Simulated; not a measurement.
A set of 12 reactions (group exchange), with CCSD(T)/CBS values in kJ/mol:

```
                                                                                         reaction      ΔE
                                                        `CNB(Cl)Cl` + `CCF` → `CCCF` + `NB(Cl)Cl`   -30.0
                                       `C[N]([GeH3])[SiH2]F` + `BC` → `BC[SiH2]F` + `C[NH][GeH3]`    66.2
                                    `C[BH][AlH][SiH2]C` + `FCSS` → `C[SiH2]CSS` + `C[BH][AlH][F]`  -275.8
                                            `C[SiH](O)Cl` + `O[SiH3]` → `O[SiH2][SiH](O)Cl` + CH₄    17.0
                    `[CH3][SnH2][SiH2]Cl` + `[CH3][AlH2]` → `[CH3][SnH2][CH2][AlH2]` + `[SiH3]Cl`    21.2
                                           `C[O][SnH2][CH]=N` + `CC=N` → `C[O][SnH3]` + `N=CCC=N`     3.9
                              `[NH2][GeH2][Si](N)(O)O` + `C=C` → `C=C[Si](N)(O)O` + `[NH2][GeH3]`    -2.8
                                       `BC(F)BC` + `C[SiH2][SiH2]S` → `B[SiH](S)[SiH2]C` + `CBCF`    33.5
                                  `O[SiH2]/C=C\[SiH](O)O` + `C=O` → `O=C[SiH](O)O` + `C=C[SiH2]O`    19.3
                       `[CH3][Ga]([CH3])[NH2]` + `O=CC(F)S` → `[CH3][Ga]([CH3])[CH]=O` + `NC(F)S`   106.9
`[CH3][Ga]([CH3])[O][Ga]([CH3])[CH3]` + `C=O` → `[CH3][Ga]([CH3])[CH]=O` + `[CH3][Ga]([CH3])[OH]`   100.8
                                    `B/C=C(\F)[SiH3]` + `CC#CC=S` → `[SiH3]C#CC=S` + `B/C=C(/C)F`   -51.2
```

Computed with an electronic-structure code on PBE0-D4/def2-TZVP structures; ΔE is electronic, products minus reactants. CCSD(T)/CBS is the MP2 limit (def2-TZVPP, def2-QZVPP) plus CCSD(T) − MP2 in def2-TZVPP, frozen cores. This one scheme is used for every species. Double bonds are as drawn, so ΔE can hold a change between cis and trans. DFT in def2-TZVPP. def2 core potentials past Kr. For Ga, Ge, Sn outer-core shells are correlated without core-valence functions, which leaves a few kJ/mol of doubt a bond. Scalar relativity is left out up to krypton. One conformer a species, not always the lowest.

(1) Give the mean, mean absolute and largest difference (level minus CCSD(T)/CBS, kJ/mol) for: PBE-D4, r2SCAN-D4, PBE0-D4, ωB97X-V, B2PLYP, PBE, r2SCAN, PBE0, CCSD(T)/def2-TZVPP, HF/def2-QZVPP, MP2/def2-QZVPP, SCS-MP2/def2-QZVPP, MP2/CBS(def2), CCSD/CBS(def2). (Best estimate.)

The largest T1 diagnostic in the set is 0.016, for `[SiH3]C#CC=S` (customary mark 0.02).

CCSD(T)/CBS is a level of theory with its own doubt, and the functionals carry their triple-zeta basis error, so these figures describe this set and don't rank the functionals.

Results:

(1) Computed: 
| level | mean | mean absolute | largest |
| --- | --- | --- | --- |
| PBE-D4 | 1.4 | 11.2 | 35.7 |
| r2SCAN-D4 | 0.6 | 4.7 | 17.2 |
| PBE0-D4 | 0.8 | 8.3 | 26.4 |
| ωB97X-V | 0.2 | 4.6 | 14.9 |
| B2PLYP | 0.1 | 2.6 | 5.9 |
| PBE | 0.5 | 12.3 | 40.8 |
| r2SCAN | 0.3 | 5.1 | 18.4 |
| PBE0 | -0.1 | 9.1 | 30.8 |
| CCSD(T)/def2-TZVPP | 0.3 | 2.3 | 7.2 |
| HF/def2-QZVPP | -1.9 | 6.9 | -18.6 |
| MP2/def2-QZVPP | -0.5 | 5.2 | -19.9 |
| SCS-MP2/def2-QZVPP | -0.7 | 4.1 | -12.2 |
| MP2/CBS(def2) | -0.6 | 4.7 | -21.9 |
| CCSD/CBS(def2) | -0.4 | 0.9 | -2.7 |

Wall-clock times of runs on species here (4 to 19 atoms): PBE-D4/def2-TZVPP single point (46 runs), 0.3 to 7 s each on 2 to 5 threads, plus one NVIDIA H100 GPU for 5 of the runs; r2SCAN-D4/def2-TZVPP single point (46 runs), 0.6 to 16 s each on 2 to 5 threads, plus one NVIDIA H100 GPU for 5 of the runs; CCSD(T)/def2-QZVPP single point (6 runs), 4.8 s to 6.2 min each on 2 threads, plus one NVIDIA H100 GPU for 2 of the runs; MP2/def2-QZVPP single point (40 runs), 4.3 to 56 s each on 2 to 5 threads, plus one NVIDIA H100 GPU for 5 of the runs; PBE0-D4/def2-TZVP relaxation (46 runs), 0.85 s to 4.9 min each on 2 to 5 threads, plus one NVIDIA H100 GPU for 5 of the runs; PBE0-D4/def2-TZVP vibrational analysis (32 runs), 1.7 s to 4 min each on 2 to 4 threads, plus one NVIDIA H100 GPU for one of the runs. They ran on various AMD EPYC, Arm Neoverse and Intel Xeon processors (where recorded). Some hosts and some GPUs were shared, and the program was a development build.
